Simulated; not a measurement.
Someone proposes this structure and relaxes it. Al(OEt)3, multiplicity 1.

```xyz
25

Al     0.0204    -0.2326    -0.0837
O     -1.5496    -0.4651     0.2267
C     -2.8932    -0.6670    -0.0756
C     -3.7388     0.5229     0.3002
H     -2.9534    -0.8375    -1.2280
H     -3.2726    -1.6082     0.3726
H     -3.4115     1.4307    -0.1991
H     -4.8321     0.3031     0.0313
H     -3.6711     0.6555     1.3553
O      0.6650    -0.5580    -1.5747
C      1.6927    -0.5420    -2.4585
C      1.6698     0.7578    -3.3500
H      2.6612    -0.5397    -1.9666
H      1.6252    -1.4219    -3.1074
H      1.7138     1.6137    -2.7333
H      2.4623     0.7637    -4.0269
H      0.6825     0.7891    -3.8638
O      1.0583     0.2618     1.1511
C      1.3365     0.5736     2.4766
C      1.9631    -0.5647     3.1738
H      1.9837     1.4765     2.5219
H      0.3384     0.8555     2.9733
H      2.9000    -0.8551     2.6916
H      2.2218    -0.2665     4.2188
H      1.3278    -1.4455     3.1744
```
Charge 0, spin multiplicity 1.

The numbers are results of PBE0/def2-SVP, unrestricted, not measurements.

After 79 energy evaluations the energy has fallen by 0.58 eV and the intended bonds are there, in a shape that is trigonal planar. The end point (C1): minimum.

Final geometry:
```xyz
25

Al     0.0667    -0.2245     0.0385
O     -1.3741    -0.5105     0.8783
C     -2.6823    -0.8709     0.5493
C     -3.3123     0.0785    -0.4514
H     -2.7113    -1.9020     0.1464
H     -3.2812    -0.8841     1.4780
H     -2.7439     0.0791    -1.3957
H     -4.3497    -0.2136    -0.6776
H     -3.3256     1.1059    -0.0541
O      0.1478    -0.5120    -1.6272
C      1.0960    -0.3314    -2.6363
C      1.5383     1.1133    -2.7654
H      1.9813    -0.9720    -2.4572
H      0.6545    -0.6724    -3.5903
H      2.0126     1.4581    -1.8323
H      2.2660     1.2346    -3.5831
H      0.6754     1.7645    -2.9768
O      1.4271     0.3507     0.8633
C      1.7672     0.6321     2.1879
C      1.5747    -0.5601     3.1052
H      2.8245     0.9533     2.2125
H      1.1743     1.4870     2.5672
H      2.1843    -1.4121     2.7650
H      1.8719    -0.3184     4.1377
H      0.5181    -0.8729     3.1182
```

No other multiplicity that converged ends lower. At the end point <S²> = 0.00. Bonds are judged by distance (1.2 times the sum of covalent radii, 1.32 for bridging hydrogen, 1.5 where pieces are held stiffly; atoms across a flat four-ring of two O, N, S or halogen bridges, and doubly bridged s-block atoms, are not joined).
